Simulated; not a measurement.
Program: an electronic-structure code. Geometries: PBE0-D4/def2-TZVP. ΔE: electronic, gas phase. CCSD(T)/CBS adds triple-zeta CCSD(T) − MP2 to the extrapolated MP2 energy (def2 sets, frozen cores). DFT in def2-TZVPP. Each species was taken in one conformer, which may not be the lowest.

Reaction (ligand exchange at the Si–C bond): `C[SiH2]C1N=CO1` + `NCF` → `C[SiH2]NCF` + `C1=NCO1`

`C[SiH2]C1N=CO1`:

```xyz
13

C    -2.072   -0.140   -0.352
Si   -0.388   -0.926   -0.219
C     0.757    0.242    0.747
N     1.066    1.482    0.033
C     2.256    1.013   -0.011
O     2.175   -0.163    0.650
H    -2.742   -0.758   -0.954
H    -1.990    0.842   -0.824
H    -2.527   -0.011    0.633
H     0.245   -1.124   -1.547
H    -0.448   -2.225    0.504
H     0.489    0.397    1.796
H     3.178    1.372   -0.457
```

`NCF`:

Cartesian coordinates in Å:
```
N -0.476 0.315 0.687
C 0.476 -0.094 -0.257
F -0.079 -0.718 -1.387
H -1.114 1.010 0.324
H -0.999 -0.457 1.077
H 1.033 0.767 -0.630
H 1.158 -0.823 0.187
```

`C[SiH2]NCF`:

Z-matrix (Å, degrees):
```
C
Si 1 1.863
H 1 1.093 2 109.5
H 1 1.092 2 111.5 3 118.7
H 1 1.092 2 111.5 3 -119.7
N 2 1.740 1 109.3 3 174.8
H 2 1.491 1 109.0 3 -60.6
H 2 1.488 1 111.9 3 58.1
C 6 1.402 2 124.1 1 43.8
H 6 1.009 2 117.1 1 -164.1
F 9 1.404 6 113.0 2 74.2
H 9 1.093 6 111.3 2 -166.9
H 9 1.093 6 110.6 2 -44.3
```

`C1=NCO1`:

Cartesian coordinates in Å:
```
C -0.890 0.315 -0.427
N 0.283 0.554 -0.874
C 0.715 -0.217 0.288
O -0.681 -0.419 0.692
H -1.883 0.583 -0.775
H 1.260 0.352 1.041
H 1.194 -1.169 0.056
```

```
             level  ΔE (kcal/mol)
            PBE-D4           -9.7
           ωB97M-V          -11.8
            r2SCAN          -11.4
     HF/def2-TZVPP          -15.1
    MP2/def2-TZVPP          -12.0
SCS-MP2/def2-TZVPP          -12.6
   CCSD/def2-TZVPP          -12.6
SCS-MP2/def2-QZVPP          -12.5
```

(1) What does CCSD(T)/CBS give? (Estimate.)

Largest T1 diagnostic among the species: 0.015.

Answers

(1) The calculation gave: -11.7 kcal/mol. The listed levels differ from it by 2.0, -0.1, 0.3, -3.4, -0.3, -0.9, -0.9, -0.8 kcal/mol.

From PBE to PBE0 (25 % exact exchange), in def2-TZVPP and without D4, ΔE moves by −1.2 kcal/mol. In def2-TZVPP, CCSD(T) changes the Hartree–Fock value by +3.1 kcal/mol (the triples alone add +0.6 kcal/mol) and MP2 changes it by +3.1 kcal/mol.

CCSD(T)/CBS has its own doubt, a few kJ/mol and more with outer-core shells, so smaller differences from it don't rank the levels.

Wall-clock times of runs on species here (7 to 13 atoms): PBE-D4/def2-TZVPP single point (4 runs), 1.1 to 5.5 s each; PBE0-D4/def2-TZVPP single point (4 runs), 1.1 to 6.5 s each; wB97M-V/def2-TZVPP single point (4 runs), 4.3 to 25 s each; MP2/def2-QZVPP single point (4 runs), 6 to 58 s each; PBE0-D4/def2-TZVP vibrational analysis (3 runs), 32 s to 9.8 min each; CCSD(T)/def2-TZVPP single point (4 runs), 13 s to 25 min each. They ran on 2 to 4 threads of various Arm Neoverse processors (where recorded). Some hosts were shared, and the program was a development build.
